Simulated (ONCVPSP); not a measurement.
## Building the ONCV potential for In (Z = 49) (PBEsol, scalar-relativistic).

- Element: indium (In)
- Generator: ONCVPSP 4.0.1
- Type: optimised norm-conserving Vanderbilt (ONCV)
- Functional: PBEsol
- Relativity: scalar-relativistic
- Frozen core: [Ar] 3d10
- Valence charge: 21
- Reference configuration: 4s2 4p6 4d10 5s2 5p1
- Partial waves: 4s+5s: rc 1.60 bohr, ncon 4, nbas 8, qcut 7.2 1/bohr, 2 projectors; 4p+5p: rc 1.30 bohr, ncon 5, nbas 8, qcut 12.2 1/bohr, 2 projectors; 4d: rc 1.45 bohr, ncon 4, nbas 9, qcut 11.5 1/bohr, local
- Local potential: the d channel
- Core correction: none

All-electron outer shells of the reference configuration (PBEsol, scalar-relativistic, ld1.x):

```csv
shell,level (eV),outermost node (bohr),outermost maximum (bohr)
3p,-648.82,0.14,0.31
3d,-432.69,–,0.26
4s,-119.51,0.41,0.77
4p,-78.02,0.42,0.82
4d,-18.59,0.40,0.94
5s,-8.25,1.02,2.16
5p,-2.52,1.14,2.85
```

(1) Does this generation succeed?

Answers

(1) No. ONCVPSP 4.0.1 stopped with "test_data: rc < rc(lloc) for l = 1. Not allowed.": the input breaks a rule of the program: no channel may have a smaller radius than the local channel.

The ONCVPSP run behind this lasted 0.01 s of wall time on one thread (processor not recorded).
